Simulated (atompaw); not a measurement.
## Pa PAW (atompaw): all-electron and pseudo phase curves

atompaw 4.2.0.5 input, output lines left out:

```
Pa 91
GGA-PBE scalarrelativistic loggrid 2001 logderivrange -6 5 276
7 7 6 5 0 0
7 1 0
6 2 2
5 3 1
0 0 0
c
c
c
c
c
v
v
c
c
c
c
v
v
c
c
c
v
c
v
3
3.00 2.20 2.85 2.55
n
n
y
0.3
n
y
1
n
custom polynom vanderbiltortho besselshape
4 -0.5 troulliermartins
2.10
2.40
2.00
3.00
3.00
3.00
3.00
1.70
```

The phase is arctan(r·u′/u) with u = r·R(r), unwrapped; energies in Ry, scanned from -6 to 5 Ry. A pole is an energy at which the radial function vanishes at the test radius. The pseudo phase is shifted by a multiple of π to meet the all-electron one at the reference energy, and phase errors are pseudo minus all-electron; the curves can meet again beyond the range given. Levels narrower than the energy grid can be missing from the lists of poles.

Q: For each channel, where are the poles, and over which energies does the pseudopotential scatter like the atom?

A:

```csv
channel,radius (bohr),reference energy (Ry),"poles, all-electron","poles, pseudo",unbroken range about the reference energy with phases within 0.05 rad,phase error 1 Ry above the reference energy (rad)
s,3.01,-0.33,"-3.49, 2.51","-3.49, 2.43",below 3.7,-0.001
p,3.01,-0.09,"-1.54, 4.29","-1.54, 3.20",below 1.0,-0.025
d,3.01,-0.23,0.80,0.80,below 3.3,-0.000
f,3.01,-0.38,"-0.26, 3.88","-0.26, 4.31",below 4.6,+0.001
```

Phases in the p channel:

```tsv
E (Ry)	all-electron	pseudo
-6.00	1.423	1.422
-5.52	1.414	1.414
-5.04	1.405	1.404
-4.56	1.393	1.392
-4.08	1.377	1.376
-3.60	1.355	1.355
-3.12	1.321	1.321
-2.64	1.252	1.251
-2.16	0.927	0.926
-1.68	-1.462	-1.462
-1.20	-1.690	-1.690
-0.72	-1.776	-1.777
-0.24	-1.859	-1.859
0.24	-1.984	-1.984
0.72	-2.254	-2.263
1.20	-3.067	-3.154
1.68	-4.057	-4.150
2.16	-4.399	-4.469
2.64	-4.537	-4.607
3.12	-4.612	-4.698
3.60	-4.661	-4.788
4.08	-4.698	-4.946
4.56	-4.729	-5.813
```

Timing: the atompaw run behind this took 15 s of wall time on one thread (processor not recorded).
